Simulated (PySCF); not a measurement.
Some computed properties have been withheld. Give your best values.

C₅H₇O₂ (doublet state).
SMILES: `C1C[C]1OC(=O)C`

Conformer (atom-mapped SMILES and torsion angles): `[CH3:1][C:2](=[O:3])[O:4][C:5]1[CH2:6][CH2:7]1`: C1–C2–O4–C5 -175°, C2–O4–C5–C6 -130°.

```csv
property,level,value
point group of the GFN2-xTB geometry,GFN2-xTB,C1
"rotational constants A, B, C of the GFN2-xTB geometry",GFN2-xTB,?
isotropic g value,"unrestricted B3LYP/pcH-1, mean-field spin–orbit",?
spin squared ⟨S²⟩,unrestricted B3LYP/pcH-1,0.753
largest isotropic hyperfine couplings (means over sets of like nuclei),unrestricted B3LYP/pcH-1,?
```

Gas-phase values; electronic properties from PySCF, density fitting. The structure is a single GFN2-xTB conformer in the gas phase; no vibrational or solvent corrections. GFN2-xTB frequencies show an imaginary mode (32i cm⁻¹), so this geometry is no minimum at that level. Hyperfine couplings depend on the geometry, which wasn't re-optimised at a DFT level. Couplings of like nuclei are plain means over topologically equivalent atoms, as if these changed places fast (by rotation of a methyl-like group, say); in this geometry the members of some sets differ.

Task: Give the isotropic g value.

Result: 2.00294.

Task: What are the rotational constants A, B, C of the GFN2-xTB geometry?

Result: 6.927, 1.748, 1.462 GHz.

Task: The largest isotropic hyperfine couplings (means over sets of like nuclei)?

Result: 13C +363.9, 1H +49.0 (×4), 17O -31.6, 13C -4.7 (×2), 1H +3.6 (×3) MHz.

g_iso is shifted by about +620 ppm from the free-electron value 2.002319. The rotational constants make it an asymmetric top with κ = (2B − A − C)/(A − C) = -0.90, nearer the prolate limit (−1). With B = h/(8π²I), that is 505.379 GHz u Å² over I, the principal moments of inertia are 73.0, 289.1 and 345.7 u Å² (most abundant isotopes); the inertial defect Ic − Ia − Ib is -16.4 u Å² (zero for a rigid planar frame, negative otherwise). ⟨S²⟩ is 0.003 above the pure-spin value S(S + 1) = 0.75. At 9.50 GHz, hν = g·μB·B₀ (B₀ the magnetic field) puts the centre of the isotropic spectrum, to first order, at 338.9 mT.

For the EPR job (B3LYP), the run took 52 s wall (grids of density and orbitals included) on Arm Neoverse V1, one thread (shared host), and the process peaked at 0.95 GiB of memory.
